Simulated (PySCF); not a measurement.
Species: Si(vinyl)3I, C6H9ISi.
Bonds: Si1–C2, Si1–C7, Si1–C12, Si1–I17, C2–C3, C7–C8, C12–C13. Hydrogens: H4 on C2; H5, H6 on C3; H9 on C7; H10, H11 on C8; H14 on C12; H15, H16 on C13.

Method: PBE0-D3(BJ)/def2-SVP geometry optimisation, gas phase, def2 core potentials past Kr in PySCF.

(1) List the bond lengths, angles and torsions at this level.

## Answers

(1) 
```csv
bond,length (Å)
"Si1–C2, Si1–C7, Si1–C12",1.869
Si1–I17,2.465
"C2–C3, C7–C8, C12–C13",1.336
"C2–H4, C7–H9, C12–H14",1.100
"C3–H5, C8–H10, C13–H15",1.096
C3–H6,1.095
C8–H11,1.095
C13–H16,1.096
```

Bonds in one row agree within 0.01 Å and their mean is given. A selection of angles:
```csv
angle,degrees
C2–Si1–C7,109.5
C2–Si1–I17,109.5
Si1–C2–C3,126.8
```

Torsions: C7–Si1–C2–C3 -123° (anticlinal); C2–Si1–C7–C8 120° (anticlinal); C2–Si1–C12–C13 -121° (anticlinal). The mirror-image conformer, all signs reversed, is as good.

All 3 C–Si bonds measure 1.869 Å. All 3 C–C bonds measure 1.336 Å. Of the pairs four or more bonds apart, H5···I17 is among the closest relative to their van der Waals radii: 3.10 Å, 97 % of the sum of Bondi's values. Si1 (silicon bonded to 3 C and I) is tetrahedral (angles from 109.4° to 109.5°).

Point group: near C3v, missed by 0.19 Å at most; the miss may be what the optimiser left on a soft mode. PBE0-D3(BJ)/def2-SVP frequencies: not computed here. The numbers are those of one conformer (C7–Si1–C2–C3 -123°, C2–Si1–C7–C8 120°, C2–Si1–C12–C13 -121°, Si1–C2–C3–H 1° and 180°, Si1–C7–C8–H 0° and 180°).

The run took 75 s wall on an AMD EPYC 9R45 with one thread, no GPU, shared host with 96 logical CPUs at a one-minute load of 15, and the process peaked at 0.74 GiB of memory. This is the geometry optimisation.
